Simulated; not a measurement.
Born–Oppenheimer molecular dynamics of C2H10AlN (14 atoms, charge 0, multiplicity 1). It starts at the highest image of a converged band. Of that band: A structure lower than the first end lies on the path between it and the top, so the climb from that side starts below the end, which may itself be a saddle point or a shallow side well. A vibrational analysis at the climbing image gives one clearly imaginary mode, 1080i cm⁻¹: a first-order saddle point.

All numbers below come from RKS PBE-D4/6-31G*.

| Quantity | Value |
| --- | --- |
| ensemble | NVE (velocity Verlet) |
| time step | 0.5 fs |
| steps asked | 200 |
| starting velocities drawn for | 300 K |
| seed | 4003 |

Frames 2.5 fs apart, positions in Å, forces in eV/Å.

Velocities at 40.0 fs (Å/ps):

```
Al 4.88 1.09 -3.38
N 3.03 1.91 -5.14
C -0.41 -1.59 3.80
C -2.16 -2.91 4.63
H -65.64 -14.35 42.03
H -44.18 -15.03 44.47
H -4.24 11.96 -3.10
H -12.46 -0.83 -10.64
H 24.86 7.00 -5.22
H -20.22 -22.34 17.96
H -11.60 31.03 -12.22
H -1.32 8.94 -3.54
H 3.73 0.64 3.52
H -10.94 -9.14 -11.93
```

```xyz
14
Properties=species:S:1:pos:R:3:forces:R:3 time_fs=40.0 energy_less_start_eV=-0.403 T=561
Al -0.021 -0.036 0.040 -1.16 0.45 -0.92
N 1.613 -0.195 0.601 1.24 -1.63 0.04
C -0.719 -1.414 -1.167 0.36 0.67 -0.81
C -0.591 1.839 -0.054 -0.10 -0.16 -1.44
H -0.832 -0.895 2.689 0.99 0.00 -0.11
H -1.553 -0.892 2.779 -0.99 0.01 0.11
H 2.195 0.479 1.039 0.58 1.02 0.62
H 2.171 -1.051 0.477 -0.27 0.18 0.06
H -1.133 -0.805 -2.034 0.23 -0.69 0.61
H 0.126 -2.022 -1.551 -0.09 0.12 -0.06
H -1.468 -2.115 -0.829 -0.65 -0.32 0.21
H -0.115 2.249 -1.008 -0.32 -0.32 0.85
H -1.660 2.058 -0.145 -0.27 -0.05 0.02
H -0.211 2.402 0.774 0.45 0.73 0.80
14
Properties=species:S:1:pos:R:3:forces:R:3 time_fs=42.5 energy_less_start_eV=-0.442 T=585
Al -0.010 -0.033 0.031 -1.23 0.40 -0.82
N 1.623 -0.193 0.589 1.38 0.20 0.75
C -0.719 -1.416 -1.159 0.35 0.76 -0.42
C -0.596 1.831 -0.047 -0.08 0.01 -1.34
H -0.960 -0.931 2.790 0.21 0.00 -0.02
H -1.699 -0.930 2.894 -0.20 0.01 0.01
H 2.197 0.529 1.044 -0.16 -0.36 -0.14
H 2.138 -1.052 0.453 0.42 -0.29 0.12
H -1.066 -0.807 -2.031 0.02 -0.37 0.15
H 0.078 -2.077 -1.510 0.33 -0.17 -0.19
H -1.524 -2.053 -0.849 -0.87 -0.43 0.35
H -0.129 2.261 -0.989 -0.24 -0.32 0.68
H -1.662 2.058 -0.136 -0.38 -0.09 0.02
H -0.221 2.406 0.776 0.46 0.67 0.84
14
Properties=species:S:1:pos:R:3:forces:R:3 time_fs=45.0 energy_less_start_eV=-0.416 T=569
Al -0.002 -0.029 0.019 -0.99 0.30 -0.56
N 1.639 -0.190 0.579 1.15 0.63 0.81
C -0.717 -1.415 -1.154 -0.53 -0.93 0.68
C -0.603 1.823 -0.045 -0.38 0.78 1.25
H -1.076 -0.967 2.890 -1.15 0.00 0.18
H -1.857 -0.967 3.010 1.17 0.01 -0.20
H 2.192 0.562 1.043 -0.28 -0.98 -0.41
H 2.127 -1.066 0.436 0.57 -0.08 0.24
H -0.997 -0.829 -2.021 -0.30 0.26 -0.77
H 0.046 -2.140 -1.478 0.09 -0.04 0.00
H -1.624 -2.011 -0.852 0.55 0.49 -0.09
H -0.154 2.256 -0.936 0.34 0.25 -0.59
H -1.683 2.052 -0.125 0.07 -0.19 0.09
H -0.208 2.444 0.820 -0.30 -0.50 -0.62
14
Properties=species:S:1:pos:R:3:forces:R:3 time_fs=47.5 energy_less_start_eV=-0.413 T=567
Al 0.004 -0.024 0.007 -0.53 0.17 -0.34
N 1.660 -0.186 0.573 0.13 -1.12 -0.21
C -0.718 -1.417 -1.145 -0.85 -1.18 0.20
C -0.611 1.819 -0.038 -0.49 0.99 1.75
H -1.243 -1.003 2.997 0.81 0.00 -0.13
H -1.963 -1.004 3.117 -0.79 0.01 0.11
H 2.177 0.546 1.024 0.67 0.18 0.34
H 2.148 -1.082 0.434 0.22 0.61 0.35
H -0.945 -0.841 -2.051 -0.16 0.05 -0.43
H 0.018 -2.204 -1.446 -0.31 0.30 0.22
H -1.695 -1.945 -0.859 1.09 0.60 -0.22
H -0.162 2.263 -0.913 0.38 0.36 -0.88
H -1.701 2.035 -0.110 0.30 -0.19 0.07
H -0.209 2.456 0.834 -0.48 -0.79 -0.87
14
Properties=species:S:1:pos:R:3:forces:R:3 time_fs=50.0 energy_less_start_eV=-0.521 T=636
Al 0.009 -0.019 -0.006 -0.05 0.09 -0.22
N 1.681 -0.185 0.566 -0.40 -0.97 -0.37
C -0.723 -1.425 -1.136 -0.19 0.10 -1.06
C -0.621 1.820 -0.024 0.04 0.64 -0.52
H -1.375 -1.039 3.099 0.43 0.00 -0.08
H -2.103 -1.040 3.228 -0.41 0.00 0.06
H 2.197 0.536 1.022 0.73 0.47 0.47
H 2.184 -1.067 0.452 0.25 0.24 0.23
H -0.901 -0.850 -2.103 0.09 -0.48 0.57
H -0.025 -2.253 -1.403 -0.25 0.22 0.22
H -1.709 -1.846 -0.876 0.10 -0.05 0.09
H -0.151 2.288 -0.935 -0.34 -0.27 0.31
H -1.704 2.008 -0.090 -0.04 -0.06 -0.04
H -0.236 2.428 0.804 0.05 0.06 0.34
14
Properties=species:S:1:pos:R:3:forces:R:3 time_fs=52.5 energy_less_start_eV=-0.456 T=596
Al 0.013 -0.014 -0.020 0.38 0.01 -0.08
N 1.701 -0.189 0.558 0.24 0.89 0.52
C -0.728 -1.433 -1.132 0.56 1.06 -1.29
C -0.631 1.824 -0.012 0.17 -0.10 -1.93
H -1.485 -1.075 3.197 -1.18 0.00 0.22
H -2.263 -1.076 3.342 1.19 0.01 -0.23
H 2.254 0.547 1.042 -0.44 -0.63 -0.38
H 2.235 -1.040 0.483 0.35 -0.43 0.03
H -0.854 -0.886 -2.125 0.11 -0.44 0.63
H -0.082 -2.290 -1.347 0.09 -0.24 0.13
H -1.719 -1.750 -0.888 -1.03 -0.54 0.38
H -0.157 2.300 -0.942 -0.60 -0.46 0.75
H -1.710 1.977 -0.073 -0.36 0.05 -0.10
H -0.259 2.403 0.793 0.52 0.82 1.35
14
Properties=species:S:1:pos:R:3:forces:R:3 time_fs=55.0 energy_less_start_eV=-0.570 T=667
Al 0.019 -0.008 -0.034 0.76 -0.12 0.12
N 1.722 -0.189 0.551 0.65 0.29 0.49
C -0.732 -1.436 -1.134 -0.41 0.33 -0.01
C -0.641 1.828 -0.007 0.08 0.22 0.17
H -1.649 -1.111 3.305 0.63 0.00 -0.13
H -2.369 -1.112 3.445 -0.62 0.00 0.11
H 2.290 0.528 1.045 -0.62 -0.33 -0.36
H 2.303 -1.032 0.517 -0.30 -0.02 -0.11
H -0.800 -0.945 -2.116 -0.02 0.07 -0.38
H -0.136 -2.340 -1.282 0.08 -0.28 0.16
H -1.778 -1.682 -0.880 0.08 -0.22 0.07
H -0.195 2.287 -0.911 -0.14 0.10 -0.06
H -1.733 1.948 -0.061 -0.04 0.07 -0.02
H -0.258 2.417 0.850 -0.12 -0.10 -0.06
14
Properties=species:S:1:pos:R:3:forces:R:3 time_fs=57.5 energy_less_start_eV=-0.456 T=595
Al 0.026 -0.003 -0.048 1.08 -0.21 0.28
N 1.746 -0.188 0.547 -0.07 -1.15 -0.29
C -0.737 -1.437 -1.135 -1.02 -0.63 0.83
C -0.650 1.833 -0.003 -0.38 0.13 1.99
H -1.784 -1.147 3.406 0.60 0.00 -0.13
H -2.503 -1.147 3.554 -0.59 0.00 0.11
H 2.295 0.495 1.031 0.16 0.99 0.43
H 2.355 -1.028 0.544 -0.74 0.20 -0.24
H -0.747 -1.002 -2.127 -0.10 0.22 -0.89
H -0.186 -2.403 -1.208 -0.24 0.33 0.20
H -1.833 -1.628 -0.869 1.09 0.01 -0.29
H -0.242 2.282 -0.885 0.38 0.72 -0.98
H -1.758 1.923 -0.051 0.35 0.05 0.07
H -0.262 2.428 0.905 -0.53 -0.68 -1.10
14
Properties=species:S:1:pos:R:3:forces:R:3 time_fs=60.0 energy_less_start_eV=-0.530 T=642
Al 0.036 0.001 -0.061 1.27 -0.20 0.30
N 1.769 -0.192 0.542 -0.58 -0.09 -0.14
C -0.747 -1.441 -1.134 -0.35 -0.34 -0.12
C -0.661 1.838 0.011 -0.10 -0.04 0.36
H -1.891 -1.183 3.502 -1.18 0.00 0.25
H -2.664 -1.183 3.667 1.19 0.00 -0.26
H 2.302 0.512 1.036 -0.08 0.60 0.18
H 2.367 -1.015 0.557 -0.26 -0.41 -0.24
H -0.700 -1.050 -2.181 -0.15 -0.27 0.25
H -0.250 -2.447 -1.123 -0.24 0.62 0.07
H -1.831 -1.575 -0.872 0.50 -0.03 -0.27
H -0.270 2.313 -0.906 0.01 0.25 0.03
H -1.766 1.901 -0.036 0.17 0.05 0.08
H -0.294 2.404 0.903 -0.19 -0.15 -0.47
14
Properties=species:S:1:pos:R:3:forces:R:3 time_fs=62.5 energy_less_start_eV=-0.480 T=611
Al 0.048 0.006 -0.073 1.31 -0.16 0.23
N 1.790 -0.195 0.536 -0.60 1.38 0.37
C -0.759 -1.447 -1.133 0.93 0.40 -0.91
C -0.672 1.843 0.026 0.07 -0.63 -2.14
H -2.051 -1.218 3.609 0.46 0.00 -0.10
H -2.772 -1.218 3.768 -0.45 0.00 0.09
H 2.304 0.560 1.051 -0.62 -0.70 -0.54
H 2.363 -1.024 0.556 0.14 -0.55 -0.10
H -0.663 -1.112 -2.224 -0.21 -0.47 0.97
H -0.326 -2.459 -1.033 0.12 0.18 -0.05
H -1.804 -1.523 -0.890 -1.03 -0.07 0.00
H -0.297 2.359 -0.927 -0.33 -0.32 1.01
H -1.765 1.883 -0.017 -0.30 0.03 0.03
H -0.336 2.374 0.879 0.51 0.90 1.12
14
Properties=species:S:1:pos:R:3:forces:R:3 time_fs=65.0 energy_less_start_eV=-0.558 T=660
Al 0.064 0.009 -0.085 1.21 -0.14 0.17
N 1.808 -0.194 0.531 -0.88 0.24 -0.12
C -0.767 -1.450 -1.136 0.38 0.54 -0.06
C -0.683 1.846 0.031 0.18 -0.36 -1.02
H -2.190 -1.254 3.711 0.76 0.00 -0.18
H -2.902 -1.253 3.873 -0.75 0.00 0.17
H 2.273 0.575 1.038 -0.06 -0.49 -0.19
H 2.364 -1.060 0.550 -0.20 0.43 0.03
H -0.638 -1.200 -2.215 -0.12 -0.21 0.27
H -0.396 -2.459 -0.946 0.33 -0.27 -0.03
H -1.829 -1.475 -0.911 -0.69 0.04 -0.08
H -0.342 2.390 -0.894 -0.13 -0.16 0.58
H -1.779 1.865 0.004 -0.25 -0.02 0.04
H -0.352 2.389 0.908 0.23 0.40 0.43
14
Properties=species:S:1:pos:R:3:forces:R:3 time_fs=67.5 energy_less_start_eV=-0.481 T=611
Al 0.082 0.013 -0.097 0.99 -0.08 0.08
N 1.822 -0.192 0.526 -1.78 -1.06 -1.03
C -0.773 -1.452 -1.139 -0.99 -0.02 1.53
C -0.694 1.846 0.033 -0.13 -0.15 1.64
H -2.295 -1.289 3.805 -1.16 0.00 0.27
H -3.064 -1.288 3.986 1.17 0.00 -0.28
H 2.242 0.565 1.018 0.81 0.61 0.65
H 2.354 -1.075 0.545 -0.14 0.63 0.11
H -0.619 -1.300 -2.193 0.08 0.06 -0.94
H -0.448 -2.471 -0.862 0.13 0.09 -0.10
H -1.889 -1.426 -0.937 0.78 0.02 -0.30
H -0.392 2.415 -0.832 0.33 0.56 -0.74
H -1.806 1.847 0.028 0.24 -0.06 0.08
H -0.355 2.426 0.961 -0.33 -0.60 -0.97
```

Of the whole run (100 fs, mean temperature of the second half 620 K): The conserved energy stayed within 0.21 meV per atom of its start (net change 0.092 meV per atom), so the integration is sound. The system heated up, since it started high on the potential surface and ran downhill. A run of 0.1 ps of so small a system gives no equilibrium averages. The orbitals stay closed-shell, which can raise the energy where a bond breaks towards radicals; this wasn't checked here.

Run time: 3.2 min on 2 threads of AMD EPYC 9R14 (Zen 4) (shared host), peak memory 0.17 GiB.
